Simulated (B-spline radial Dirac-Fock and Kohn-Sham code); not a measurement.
How the binding energies of Am⁸⁵⁺ add up

System: americium as Am⁸⁵⁺, configuration 1s2 2s2 2p6; nuclear rms radius 5.9048 fm (A = 243).

Method: Dirac-Fock energy differences between relaxed states, corrected for Breit and QED terms. Computed with a radial finite-basis atomic code. The model has no electron correlation. Energies are counted from the vacuum level.

All terms are in eV, carry their sign (relaxation lowers the binding energy) and add up to the binding energy; ⟨r⟩ is the mean radius of the orbital in the initial state.

| subshell | −ε (Koopmans) | relaxation | Gaunt | retardation | self-energy | vacuum polarisation | binding energy | ⟨r⟩ (bohr) |
| --- | --- | --- | --- | --- | --- | --- | --- | --- |
| 1s | 135036.8 | -29.13 | -556.77 | 47.76 | -392.00 | 102.46 | 134209.2 | 0.013 |
| 2s | 32535.7 | -3.31 | -66.12 | 4.22 | -68.21 | 17.19 | 32419.4 | 0.053 |
| 2p1/2 | 31815.2 | -5.76 | -115.05 | 8.99 | -8.44 | 2.51 | 31697.5 | 0.043 |
| 2p3/2 | 27168.4 | -3.14 | -67.75 | 16.83 | -7.66 | -0.26 | 27106.4 | 0.053 |

For the deepest level, K (1s), the Breit terms make up -0.379 % of the binding energy, QED -0.216 % and orbital relaxation -0.022 %.

Spin-orbit splittings: 2p 4591.0 eV.

Going to the tabulated ground configuration of the next ion removes an electron from L3 (2p3/2), computed at 27106.4 eV. NIST lists 27110 ± 220 eV as the ionisation energy of this species (theoretical), +3.58 eV from the computed value, within the stated uncertainty.
